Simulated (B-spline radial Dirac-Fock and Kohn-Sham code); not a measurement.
L2 emission of Md³⁺

System: the Md³⁺ ion, configuration [Rn] 5f10 6d2 (an excited configuration).

These are calculated numbers from a radial finite-basis atomic code; the model is one-electron (LDA, Dirac) transition rates at Dirac-Fock energies.

| line | multipole | energy (eV) | rate (s⁻¹) | share (%) |
| --- | --- | --- | --- | --- |
| Lη (L2-M1) | E1 | 19990.0 | 2.20e+14 | 2.14 |
| L2-M3 | E2 | 21873.9 | 1.33e+13 | 0.130 |
| Lβ1 (L2-M4) | E1 | 22545.0 | 7.64e+15 | 74.4 |
| Lγ5 (L2-N1) | E1 | 25406.6 | 6.23e+13 | 0.606 |
| L2-N3 | E2 | 26008.1 | 4.31e+12 | 0.0419 |
| Lγ1 (L2-N4) | E1 | 26326.9 | 1.86e+15 | 18.1 |
| L2-N6 | E2 | 26818.7 | 1.47e+13 | 0.143 |
| L2-O1 | E1 | 26962.2 | 1.76e+13 | 0.171 |
| Lγ6 (L2-O4) | E1 | 27279.6 | 4.20e+14 | 4.09 |
| L2-P1 | E1 | 27379.5 | 3.85e+12 | 0.0375 |
| L2-P4 | E1 | 27458.3 | 9.59e+12 | 0.0934 |

The listed lines hold 99.9 % of the radiative rate. The radiative width is 6.76 eV in the length form and 6.94 eV in the velocity form; the two differ because the transition energies are not eigenvalue differences of the potential that gave the orbitals.
